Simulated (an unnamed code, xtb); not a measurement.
System: NbF3, net charge 0, triplet state. SMILES: [F][Nb]([F])[F]

Atoms: Nb1, F2, F3, F4. Bonds: Nb1-F2, Nb1-F3, Nb1-F4.

Optimised bond lengths (Å) and angles (degrees) at several levels: GFN-FF with xtb; GFN1-xTB with xtb; GFN2-xTB with xtb; B3LYP-D3(BJ)/def2-TZVP with the unnamed code.

```csv
coordinate,GFN-FF,GFN1-xTB,GFN2-xTB,B3LYP-D3(BJ)/def2-TZVP
Nb1-F2,1.832,1.752,1.745,1.867
Nb1-F3,1.832,1.822,1.745,1.890
F2-Nb1-F3,120.0,127.0,160.3,127.7
F3-Nb1-F4,120.0,106.1,99.8,104.5
```

At GFN-FF, GFN1-xTB and B3LYP-D3(BJ), F3 and F4 are equivalent; the GFN-FF and GFN1-xTB optimisations started from the B3LYP-D3(BJ) structure. The GFN2-xTB structure, reached from a different start, is nearly T-shaped: there F2 and F3 are the equivalent pair, and Nb1-F4 (not listed) is much longer than the other two bonds.
